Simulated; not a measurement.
A set of 12 reactions (substitution), with CCSD(T)/CBS values in kJ/mol:

```
                                                                                  reaction     ΔE
                     `C[SiH2]S[SiH2]Cl` + `S[SiH2]BCl` → `CS[SiH2]BCl` + `[SiH3]S[SiH2]Cl`   57.1
                                       `CBC(O)(F)F` + `N[SiH3]` → `OC(F)(F)N[SiH3]` + `BC`    8.7
                                 `CS[SiH](Cl)Cl` + `COB(N)O` → `COB(N)OC` + `S[SiH](Cl)Cl`   51.0
                                     `N#C[SiH](F)Cl` + `C[SeH]` → `C[Se]C#N` + `F[SiH2]Cl`   53.2
            `CN(C)[SiH](O)O` + `[OH][Ga]([OH])[Br]` → `C[O][Ga]([OH])[Br]` + `CN[SiH](O)O`   31.7
                                                       `O=CO` + `C=CCO` → `C=CCOC=O` + H₂O  -13.5
                                                         `OCCOCCO` + H–F → `OCF` + `COCCO`   24.4
`CN[Si](F)(F)NC` + `[F][Zr]([F])([Cl])[SeH]` → `C[Se][Zr]([F])([F])[Cl]` + `CN[Si](N)(F)F`  -35.5
                                                         `OCCOCCO` + NH₃ → `NCCO` + `OCCO`    0.6
                           `CS[SiH](Cl)Cl` + `O[SiH](S)S` → `CS[SiH](O)S` + `S[SiH](Cl)Cl`    3.7
                                                          `CC(I)CF` + H–F → `CC(F)CF` + HI   39.1
                                       `B[CH](C)[ZnH]` + `C=C=N` → `BC(C)N=C=C` + `[ZnH2]`   90.9
```

Gas-phase electronic energies from the program, PBE0-D4/def2-TZVP geometries. CCSD(T)/CBS is the MP2 limit (def2-TZVPP, def2-QZVPP) plus CCSD(T) − MP2 in def2-TZVPP, frozen cores. This one scheme is used for every species. Functionals use def2-TZVPP. B3LYP here is the variant with VWN-RPA as its local correlation; programs differ in this. def2 core potentials past Kr. For Br, Ga, I, Se, Zr outer-core shells are correlated without core-valence functions, which leaves a few kJ/mol of doubt a bond. Scalar relativity is left out up to krypton. One conformer a species, not always the lowest. Close contacts that the SMILES don't draw, and that count in the energies: H···Zr 2.72 Å in `C[Se][Zr]([F])([F])[Cl]`.

Give the mean, mean absolute and largest difference (level minus CCSD(T)/CBS, kJ/mol) for: PBE0-D4, ωB97X-V, ωB97M-V, PBE, r2SCAN, PBE0, B3LYP, MP2/def2-TZVPP, SCS-MP2/def2-TZVPP, CCSD/def2-TZVPP, HF/def2-QZVPP, MP2/def2-QZVPP, SCS-MP2/def2-QZVPP, HF/CBS(def2). (An estimate is asked.)

Computed: 
```json
{"level": "PBE0-D4", "mean": "-1.7", "mean absolute": "4.3", "largest": "-14.7"}
{"level": "ωB97X-V", "mean": "-4.7", "mean absolute": "7.3", "largest": "-25.2"}
{"level": "ωB97M-V", "mean": "-2.6", "mean absolute": "4.7", "largest": "-20.8"}
{"level": "PBE", "mean": "-2.5", "mean absolute": "7.6", "largest": "-21.6"}
{"level": "r2SCAN", "mean": "-2.8", "mean absolute": "5.5", "largest": "-22.3"}
{"level": "PBE0", "mean": "-2.6", "mean absolute": "5.9", "largest": "-21.5"}
{"level": "B3LYP", "mean": "-5.3", "mean absolute": "8.9", "largest": "-31.5"}
{"level": "MP2/def2-TZVPP", "mean": "0.5", "mean absolute": "3.2", "largest": "8.8"}
{"level": "SCS-MP2/def2-TZVPP", "mean": "-2.3", "mean absolute": "2.9", "largest": "-7.1"}
{"level": "CCSD/def2-TZVPP", "mean": "-2.6", "mean absolute": "4.3", "largest": "-14.9"}
{"level": "HF/def2-QZVPP", "mean": "-9.6", "mean absolute": "15.4", "largest": "-43.8"}
{"level": "MP2/def2-QZVPP", "mean": "1.5", "mean absolute": "3.8", "largest": "14.1"}
{"level": "SCS-MP2/def2-QZVPP", "mean": "-1.2", "mean absolute": "1.7", "largest": "-6.2"}
{"level": "HF/CBS(def2)", "mean": "-9.6", "mean absolute": "15.4", "largest": "-43.7"}
```

The largest T1 diagnostic in the set is 0.016, for `[ZnH2]` (customary mark 0.02).

CCSD(T)/CBS is a level of theory with its own doubt, and the functionals carry their triple-zeta basis error, so these figures describe this set and don't rank the functionals.

Wall times of runs on species here (2 to 17 atoms): PBE0-D4/def2-TZVPP single point (44 runs), 0.15 to 13 s each on 2 to 8 threads, plus one NVIDIA H100 GPU for 4 of the runs; wB97X-V/def2-TZVPP single point (44 runs), 0.4 to 22 s each on 2 to 8 threads, plus one NVIDIA H100 GPU for 4 of the runs; wB97M-V/def2-TZVPP single point (44 runs), 0.55 to 32 s each on 2 to 8 threads, plus one NVIDIA H100 GPU for 4 of the runs; MP2/def2-QZVPP single point (31 runs), 4.3 to 39 s each on 2 to 8 threads, plus one NVIDIA H100 GPU for 7 of the runs; PBE0-D4/def2-TZVP relaxation (44 runs), 0.76 s to 2.2 min each on 2 to 8 threads, plus one NVIDIA H100 GPU for 6 of the runs; PBE0-D4/def2-TZVP vibrational analysis (28 runs), 0.8 s to 9.2 min each on 2 to 8 threads, plus one NVIDIA H100 GPU for 2 of the runs. They ran on various AMD EPYC, Arm Neoverse and Intel Xeon processors (where recorded). Some hosts and some GPUs were shared with other jobs. The program was a development build.
